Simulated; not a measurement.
Reactions of BClH₅NOSi, SMILES `N[SiH](Cl)BO`.

Isolated molecules relaxed with PBE0-D4/def2-TZVP; ΔE leaves out vibrations. CBS: MP2 limit from def2 TZ/QZ plus the TZ coupled-cluster correction, frozen cores. This one scheme is used for every species. For Br outer-core shells are correlated without core-valence functions, which leaves a few kJ/mol of doubt a bond. Scalar relativity is left out up to krypton. Each species was taken in one conformer, which may not be the lowest. Close contacts that the SMILES don't draw, and that count in the energies: Cl···B 2.18 Å in `B[SiH](N)Cl`.

Q: Order these by ΔE at CCSD(T)/CBS, lowest first. (Best estimate.)
A. `N[SiH](Cl)BO` → `OBCl` + `N[SiH]`
B. `N[SiH](Cl)BO` + H–F → `N[SiH](F)Cl` + `BO`
C. `N[SiH](Cl)BO` + H₂ → `B[SiH](N)Cl` + H₂O
D. `N[SiH](Cl)BO` + HBr → `N[SiH](Cl)Br` + `BO`
E. `N[SiH](Cl)BO` + `FBOCF` → `OBOCF` + `N[SiH](Cl)BF`
F. `N[SiH](Cl)BO` + `BC[SiH2]F` → `BC[SiH2]BO` + `N[SiH](F)Cl`
G. `N[SiH](Cl)BO` + `FBr` → `N[SiH](Cl)Br` + `OBF`
H. `N[SiH](Cl)BO` + `N[SiH3]` → `N[SiH](Cl)N[SiH3]` + `BO`

A: G (-519.6 kJ/mol), B (-171.4 kJ/mol), D (-120.2 kJ/mol), H (-105.1 kJ/mol), F (-16.4 kJ/mol), E (+15.6 kJ/mol), C (+127.9 kJ/mol), A (+147.0 kJ/mol).

Largest T1 diagnostic: 0.015, for `N[SiH]`.

Wall-clock times of runs on species here (2 to 13 atoms): PBE0-D4/def2-TZVP relaxation (20 runs), 0.15 s to 1.9 min each; PBE0-D4/def2-TZVP vibrational analysis (17 runs), 0.15 s to 4.6 min each. They ran on 2 to 4 threads of various AMD EPYC and Arm Neoverse processors (where recorded). Some hosts were shared, so the times are rough. The program was a development build.
